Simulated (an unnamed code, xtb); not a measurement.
One start relaxed at several levels (xtb for GFN2-xTB, else the unnamed code in def2-TZVP with def2 ECPs; the unnamed code runs unrestricted): SbTe3, start arrangement: rhombus, atoms in the order Te-Te-Te-Sb.

```xyz
4

Te    -1.3033     0.2365     0.3595
Te    -0.1260     1.7569    -1.6126
Te     1.3033    -0.2365    -0.3595
Sb     0.1260    -1.7569     1.6126
```
Charge 0, spin multiplicity 2.

Bonds are judged by distance (1.2 times the sum of covalent radii, 1.32 for bridging hydrogen, 1.5 where pieces are held stiffly; atoms across a flat four-ring of two O, N, S or halogen bridges, and doubly bridged s-block atoms, are not joined).

The multiplicity alone is fixed; the levels may sit in different spatial states.

```tsv
level	first stationary point	lowering from it (kcal/mol)	final structure	point group	Sb–Te bonds (Å)	Te–Te bonds (Å)	lowest mode (cm⁻¹)	rough cost (core-s, shared machine)
GFN2-xTB	very flat minimum (lowest mode 13 cm⁻¹; its symmetry is not resolved)	0.0	planar, 4 bonds (1 Sb with 2 neighbours, 3 Te with 2 neighbours) [Sb]1[Te][Te][Te]1	C2v	2.777	2.731	13	-
PBE0-D3(BJ)	not proven a minimum (small imaginary modes left: 13i cm⁻¹)	0.0	planar, 4 bonds (1 Sb with 2 neighbours, 3 Te with 2 neighbours) [Sb]1[Te][Te][Te]1	C2v	(withheld)	(withheld)	13i	400
```

**Question.** Estimate the withheld PBE0-D3(BJ) entries.

**Answer.** 
- PBE0-D3(BJ), Sb–Te bonds (Å): 2.762
- PBE0-D3(BJ), Te–Te bonds (Å): 2.737

Spin–orbit coupling is left out, which matters for heavy atoms. The multiplicity was held at 2; other spin states were not compared, and one may lie lower.
GFN2-xTB: This xTB method has no spin polarisation; the multiplicity only sets the occupations.
PBE0-D3(BJ): At the end point <S²> = 0.75.
